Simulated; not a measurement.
Results of a calculation; reference values are marked as such.
Task: These are the eigenvalues of the occupied orbitals of an atom or ion with whole-number occupations (eV). Level of theory: scalar-relativistic Kohn-Sham, exchange-only LDA, spin-polarised, spherical densities, finite nucleus; Fermi nuclear charge, rms radius of each element as measured or else 0.836 A^(1/3) + 0.57 fm (a radial shooting solver on a logarithmic mesh with Libxc functionals).

1s down: -149859.1
1s up: -149859.1
2s up: -29222.10
2s down: -29222.09
2p up: -23280.82
2p down: -23280.81
3s up: -7631.717
3s down: -7631.557
3p up: -6020.109
3p down: -6019.939
3d up: -4837.821
3d down: -4837.681
4s up: -2074.010
4s down: -2073.891
4p up: -1549.896
4p down: -1549.784
4d up: -1099.678
4d down: -1099.554
4f up: -649.9161
4f down: -649.7453
5s up: -502.7876
5s down: -502.2850
5p up: -332.9692
5p down: -332.3552
5d up: -177.0316
5d down: -176.3480
6s up: -93.0293
6s down: -92.4569
6p up: -53.5778
6p down: -53.1759
5f up: -35.5286
5f down: -34.8809

Which element is it, and in what charge state? The configuration may be excited. Open shells, if any, are filled with parallel spins first.

Result: Z = 102, nobelium, charge +3: No3+ in [Rn] 5f13. The list shows which subshells hold electrons but not how many an open one holds; the 1s level, -5507.2 hartree, gives Z - s = 104.9 by -(Z - s)^2/2, which with screening and relativity narrows Z to a few neighbours, and the depths of the outer levels then fix element, charge and occupations together.

Time and hardware: the run behind this needed 0.36 s of wall time on one thread (processor not recorded).
